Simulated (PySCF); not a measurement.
C7H9F2 (doublet state).
Z-matrix (Å and degrees, GFN2-xTB geometry), rows numbered from 1:
```
C 
C   1  1.4970
C   2  1.4108  1  118.92
C   3  1.3499  2  126.13  1    -2.52
F   4  1.3449  3  119.82  2  -179.48
C   2  1.4239  1  119.10  3  -177.66
C   6  1.5056  2  119.11  1     7.44
C   6  1.3562  2  122.87  1  -172.46
F   8  1.3457  6  121.40  2  -179.06
H   1  1.0920  2  110.73  3    86.28
H   1  1.0863  2  110.51  3   -33.12
H   1  1.0856  2  111.47  3  -153.50
H   3  1.0791  2  118.53  1   179.09
H   4  1.0772  3  128.55  2    -0.33
H   7  1.0863  6  110.27  2   168.56
H   7  1.0894  6  110.58  2   -72.13
H   7  1.0874  6  110.69  2    48.22
H   8  1.0763  6  127.57  2     2.43
```

The hyperfine couplings belong to this conformer and change with its torsions.

Identity: `C[C](/C=C/F)/C(C)=C/F` [radical].

Method: UKS B3LYP, pcH-1 on C F H, non-relativistic, mean-field spin-orbit, GIAO (PySCF). The structure is a single GFN2-xTB conformer in the gas phase; no vibrational or solvent corrections. The geometry wasn't refined by DFT: couplings that depend on bond lengths, twists or pyramidal angles can differ widely from those at the functional's own minimum. The SCF solution wasn't tested for stability. ⟨S²⟩ is 0.789 where a pure state has 0.75.

Problem. Match the computed a_iso(13C) values +54.7, +45.5, -42.4, +40.5, -39.2, -19.7, +6.7 MHz with the sites C1; C2; C3; C4; C6; C7; C8.

Solution. 
```
site  a_iso (MHz)  ρ(0) (bohr⁻³)                 position  distance from C2 (Å)  spin population  largest |T| (MHz)
  C1        -19.7        -0.0175           1 bond from C2                  1.50            -0.05                1.0
  C2        +54.7        +0.0486  largest spin population                  0.00            +0.57               93.3
  C3        -39.2        -0.0349           1 bond from C4                  1.41            -0.21               24.2
  C4        +40.5        +0.0360         a main spin site                  2.46            +0.39               68.4
  C6        -42.4        -0.0377           1 bond from C8                  1.42            -0.22               26.2
  C7         +6.7        +0.0060          2 bonds from C8                  2.53            +0.01                1.0
  C8        +45.5        +0.0405         a main spin site                  2.44            +0.43               76.8
```

Problem. The isotropic 19F couplings are +70.2, +62.1 MHz. Assign them to F5; F9.

Solution. 
```json
{"site": "F5", "a_iso (MHz)": "+62.1", "ρ(0) (bohr⁻³)": "+0.0148", "position": "1 bond from C4", "distance from C2 (Å)": "3.67", "bound to": "C4", "spin population there": "+0.39", "largest |T| (MHz)": "221.3"}
{"site": "F9", "a_iso (MHz)": "+70.2", "ρ(0) (bohr⁻³)": "+0.0167", "position": "1 bond from C8", "distance from C2 (Å)": "3.68", "bound to": "C8", "spin population there": "+0.43", "largest |T| (MHz)": "244.2"}
```

Problem. Match the computed a_iso(1H) values +36.7, -31.1, -28.4, -10.7, +10.4 MHz (means over equivalent nuclei) with the sites H10/H11/H12; H13; H14; H15/H16/H17; H18.

Solution. 
```json
{"site": "H10/H11/H12", "a_iso (MHz)": "+36.7", "ρ(0) (bohr⁻³)": "+0.0082", "position": "2 bonds from C2", "distance from C2 (Å)": "2.14", "bound to": "C1", "spin population there": "-0.05", "largest |T| (MHz)": "4.7"}
{"site": "H13", "a_iso (MHz)": "+10.4", "ρ(0) (bohr⁻³)": "+0.0023", "position": "2 bonds from C4, on C3 of spin population -0.21", "distance from C2 (Å)": "2.15", "bound to": "C3", "spin population there": "-0.21", "largest |T| (MHz)": "7.9"}
{"site": "H14", "a_iso (MHz)": "-28.4", "ρ(0) (bohr⁻³)": "-0.0064", "position": "1 bond from C4", "distance from C2 (Å)": "2.87", "bound to": "C4", "spin population there": "+0.39", "largest |T| (MHz)": "15.4"}
{"site": "H15/H16/H17", "a_iso (MHz)": "-10.7", "ρ(0) (bohr⁻³)": "-0.0024", "position": "3 bonds from C8", "distance from C2 (Å)": "3.03", "bound to": "C7", "spin population there": "+0.01", "largest |T| (MHz)": "2.5"}
{"site": "H18", "a_iso (MHz)": "-31.1", "ρ(0) (bohr⁻³)": "-0.0070", "position": "1 bond from C8", "distance from C2 (Å)": "2.81", "bound to": "C8", "spin population there": "+0.43", "largest |T| (MHz)": "17.3"}
```

ρ(0) is the spin density at the nucleus and T the dipolar tensor; entries for several nuclei are means. Largest spin populations (Mulliken): C2 (+0.57), C8 (+0.43), C4 (+0.39) and C6 (-0.22). Three atoms exceed +0.15. The positive populations add up to 1.53 and the negative ones to -0.53, together 2S = 1. The angles at C2 add up to 360.0°, so it is planar. Main spin sites, with 60 % or more of the largest population: C2, C4, C8; positions count bonds from the nearest.

Nuclei that the bonding pattern makes equivalent are averaged, as if the motion that swaps them (rotation, inversion, ring flip) were fast. The three 1H nuclei of mean +36.7 MHz run from 17.6 to 71.1 MHz in the frozen geometry. The three 1H nuclei of mean -10.7 MHz run from -17.9 to -2.0 MHz in the frozen geometry.

C2, the radical centre as drawn in `C[C](/C=C/F)/C(C)=C/F`, holds a spin population of +0.57 out of 1.

Cost: the PySCF run behind this (18 atoms in its input) needed 2.7 min of wall time on one thread of Arm Neoverse N1, with a peak memory of 1.1 GiB. The host was shared with other jobs, which can slow a run.
